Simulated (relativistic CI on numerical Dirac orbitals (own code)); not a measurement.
**Calculated levels, Am37+**

Calculated at this level of theory: Dirac-Coulomb-Breit CI, KLI orbitals optimised for each configuration, model QED, unscaled Slater integrals (own radial code, finite nucleus).

CI space (outside the closed core [Ar] 3d10): 4s²4p⁶4d¹⁰4f¹², 4s²4p⁶4d⁹4f¹³, 4s²4p⁶4d¹⁰4f¹¹5s, 4s²4p⁶4d⁸4f¹⁴, 4s²4p⁶4d¹⁰4f¹⁰5s², 4s²4p⁶4d¹⁰4f¹¹5p, 4s²4p⁶4d¹⁰4f¹⁰5s5p, 4s²4p⁵4d¹⁰4f¹³, 4s²4p⁶4d⁹4f¹²5s, 4s4p⁶4d¹⁰4f¹³, 4s²4p⁶4d¹⁰4f¹¹5f, 4s²4p⁴4d¹⁰4f¹⁴, 4s²4p⁶4d⁸4f¹³5s, 4s²4p⁶4d¹⁰4f¹¹6p, 4p⁶4d¹⁰4f¹⁴, 4s4p⁶4d⁹4f¹⁴. Levels of other configurations are missing.

| No. | Configuration | Term | J | E (cm⁻¹) | % | Next component (%) | Landé g | jj configuration (%) |
| --- | --- | --- | --- | --- | --- | --- | --- | --- |
| 41 | 4s²4p⁶4d¹⁰4f¹¹5s | ¹D° | 2 | 2030863 | 33 | 22 ³D° | 0.995 | 4f5/2^5 4f7/2^6 5s (91) |
| 42 | 4s²4p⁶4d¹⁰4f¹¹5s | ³P° | 0 | 2031364 | 79 | 21 ⁵D° |  | 4f5/2^5 4f7/2^6 5s (99) |
| 43 | 4s²4p⁶4d¹⁰4f¹¹5s | ³P° | 1 | 2036710 | 50 | 26 ¹P° | 1.321 | 4f5/2^5 4f7/2^6 5s (98) |
| 44 | 4s²4p⁶4d¹⁰4f¹¹5s | ³I° | 7 | 2040592 | 63 | 22 ¹K° | 1.086 | 4f5/2^5 4f7/2^6 5s (97) |
| 45 | 4s²4p⁶4d¹⁰4f¹¹5s | ³I° | 6 | 2040926 | 47 | 34 ³K° | 0.974 | 4f5/2^5 4f7/2^6 5s (95) |
| 46 | 4s²4p⁶4d¹⁰4f¹¹5s | ⁵D° | 4 | 2049775 | 63 | 16 ³G° | 1.349 | 4f5/2^5 4f7/2^6 5s (93) |
| 47 | 4s²4p⁶4d¹⁰4f¹¹5s | ³H° | 6 | 2050119 | 40 | 39 ¹I° | 1.067 | 4f5/2^5 4f7/2^6 5s (93) |
| 48 | 4s²4p⁶4d¹⁰4f¹¹5s | ³I° | 5 | 2050222 | 47 | 25 ³H° | 0.934 | 4f5/2^5 4f7/2^6 5s (93) |
| 49 | 4s²4p⁶4d¹⁰4f¹¹5s | ⁵D° | 2 | 2050666 | 30 | 25 ³F° | 0.943 | 4f5/2^5 4f7/2^6 5s (95) |
| 50 | 4s²4p⁶4d¹⁰4f¹¹5s | ³L° | 9 | 2052717 | 100 |  | 1.105 | 4f5/2^5 4f7/2^6 5s (100) |
| 51 | 4s²4p⁶4d¹⁰4f¹¹5s | ³D° | 1 | 2053907 | 56 | 14 ⁵D° | 0.771 | 4f5/2^5 4f7/2^6 5s (92) |
| 52 | 4s²4p⁶4d¹⁰4f¹¹5s | ³D° | 2 | 2055810 | 32 | 18 ⁵G° | 0.952 | 4f5/2^5 4f7/2^6 5s (90) |
| 53 | 4s²4p⁶4d¹⁰4f¹¹5s | ³G° | 3 | 2058790 | 22 | 17 ¹F° | 1.056 | 4f5/2^5 4f7/2^6 5s (94) |
| 54 | 4s²4p⁶4d¹⁰4f¹¹5s | ³L° | 8 | 2060317 | 50 | 49 ¹L° | 1.001 | 4f5/2^5 4f7/2^6 5s (100) |
| 55 | 4s²4p⁶4d¹⁰4f¹¹5s | ³D° | 3 | 2064812 | 57 | 13 ³G° | 1.219 | 4f5/2^5 4f7/2^6 5s (86) |
| 56 | 4s²4p⁶4d¹⁰4f¹¹5s | ³I° | 6 | 2075895 | 34 | 30 ⁵I° | 1.096 | 4f5/2^4 4f7/2^7 5s (93) |
| 57 | 4s²4p⁶4d¹⁰4f¹¹5s | ⁵I° | 5 | 2077017 | 43 | 17 ³G° | 0.970 | 4f5/2^4 4f7/2^7 5s (85) |
| 58 | 4s²4p⁶4d¹⁰4f¹¹5s | ³H° | 4 | 2085071 | 37 | 23 ⁵I° | 0.865 | 4f5/2^5 4f7/2^6 5s (55) |
| 59 | 4s²4p⁶4d¹⁰4f¹¹5s | ³H° | 5 | 2089319 | 25 | 21 ³I° | 1.043 | 4f5/2^5 4f7/2^6 5s (62) |
| 60 | 4s²4p⁶4d¹⁰4f¹¹5s | ³H° | 4 | 2099399 | 34 | 22 ³G° | 0.892 | 4f5/2^4 4f7/2^7 5s (58) |
| 61 | 4s²4p⁶4d¹⁰4f¹¹5s | ³G° | 5 | 2101849 | 37 | 23 ³I° | 1.070 | 4f5/2^4 4f7/2^7 5s (69) |
| 62 | 4s²4p⁶4d¹⁰4f¹¹5s | ³G° | 3 | 2113104 | 53 | 22 ⁵G° | 0.906 | 4f5/2^4 4f7/2^7 5s (72) |
| 63 | 4s²4p⁶4d¹⁰4f¹¹5s | ³G° | 4 | 2118210 | 43 | 32 ¹G° | 1.061 | 4f5/2^4 4f7/2^7 5s (65) |
| 64 | 4s²4p⁶4d¹⁰4f¹¹5s | ⁵F° | 2 | 2123292 | 33 | 24 ³D° | 1.053 | 4f5/2^4 4f7/2^7 5s (93) |
| 65 | 4s²4p⁶4d¹⁰4f¹¹5s | ³D° | 3 | 2126971 | 30 | 26 ³F° | 1.114 | 4f5/2^4 4f7/2^7 5s (86) |
| 66 | 4s²4p⁶4d¹⁰4f¹¹5s | ⁵F° | 1 | 2130589 | 31 | 17 ⁵D° | 0.925 | 4f5/2^4 4f7/2^7 5s (93) |
| 67 | 4s²4p⁶4d¹⁰4f¹¹5s | ³F° | 2 | 2131975 | 32 | 26 ³P° | 1.160 | 4f5/2^4 4f7/2^7 5s (96) |
| 68 | 4s²4p⁶4d¹⁰4f¹¹5s | ³I° | 7 | 2136142 | 38 | 32 ³K° | 1.058 | 4f5/2^4 4f7/2^7 5s (95) |
| 69 | 4s²4p⁶4d¹⁰4f¹¹5s | ³K° | 6 | 2136709 | 51 | 25 ³I° | 0.929 | 4f5/2^4 4f7/2^7 5s (93) |
| 70 | 4s²4p⁶4d¹⁰4f¹¹5s | ³G° | 3 | 2146541 | 75 | 13 ⁵G° | 0.810 | 4f5/2^5 4f7/2^6 5s (55) |

Energies count from the lowest computed level; ° marks odd parity. Filled j subshells are mostly left out of the jj labels.

The mean weight of the leading LS term, summed over parents, in these 30 levels is 45 %, and that of the leading jj configuration (from the same eigenvectors) 86 %, so the LS labels are nominal.

At this charge energies of transitions that change n are usually good to better than 1 %, and those within a shell (Δn = 0) to a few per cent. Terms inside the open d or f shell come out too wide with unscaled integrals, by 10 to 20 % near the neutral atom and by less at high charge.

LS names give the leading component of a level, which can be under half, so a name can repeat, a term be missing and a line seem to break the LS rules.

Run time: the run behind this took 3.1 s of wall time on one thread (processor not recorded).
